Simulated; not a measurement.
Start from `OB(Cl)CF` and change one atom or group to get `NCB(O)Cl`.

PBE0-D4/def2-TZVP geometries, multiplicity 1. Each molecule was computed in one conformer, which needn't be the lowest.

```
                                                                                  property  `OB(Cl)CF`
                                                       LUMO energy (B3LYP/def2-TZVPP) / eV       -0.46
                                                       HOMO energy (B3LYP/def2-TZVPP) / eV       -8.61
                                            zero-point energy (PBE0-D4/def2-TZVP) / kJ/mol       132.3
                                                        HOMO energy (PBE0/def2-TZVPP) / eV       -8.86
ideal-gas entropy at 298 K and 1 bar (rigid rotor, harmonic PBE0-D4/def2-TZVP) / J/(mol·K)         324
                                          size of the dipole moment (B3LYP/def2-TZVPP) / D        3.42
```

Problem. Give the same properties after the change, and the shifts. (An estimate is asked.)

Solution. The program gave:
```csv
property,`NCB(O)Cl`,shift
LUMO energy (B3LYP/def2-TZVPP) / eV,-0.20,0.26
HOMO energy (B3LYP/def2-TZVPP) / eV,-6.72,1.89
zero-point energy (PBE0-D4/def2-TZVP) / kJ/mol,197.9,65.6
HOMO energy (PBE0/def2-TZVPP) / eV,-6.97,1.89
"ideal-gas entropy at 298 K and 1 bar (rigid rotor, harmonic PBE0-D4/def2-TZVP) / J/(mol·K)",330,6
size of the dipole moment (B3LYP/def2-TZVPP) / D,2.87,-0.55
```

With PBE0 the HOMO rises by 1.89 eV and the LUMO rises by 0.26 eV, so the gap narrows by about 1.63 eV. PBE moves the HOMO by 1.90 eV and ωB97M-V by 1.78 eV. The zero-point energy changes by 65.6 kJ/mol with +6 modes. Dipoles are sizes alone; their direction can turn.

B3LYP here is the variant with VWN-RPA as its local correlation; programs differ in this.

Positive LUMOs are unbound, so they and the gaps depend on the basis.

Wall times of runs on species here (8 to 10 atoms): PBE0-D4/def2-TZVPP single point (2 runs), 2.1 to 3 s each; B97M-V/def2-TZVPP single point (2 runs), 8.5 to 10 s each; wB97M-V/def2-TZVPP single point (2 runs), 8 to 12 s each; PBE0-D4/def2-TZVP relaxation (2 runs), 29 to 34 s each; PBE0-D4/def2-TZVP vibrational analysis (2 runs), 2 to 2.2 min each. They ran on 2 to 4 threads of Arm Neoverse V2 (where recorded). Some hosts were shared with other jobs. The program was a development build.
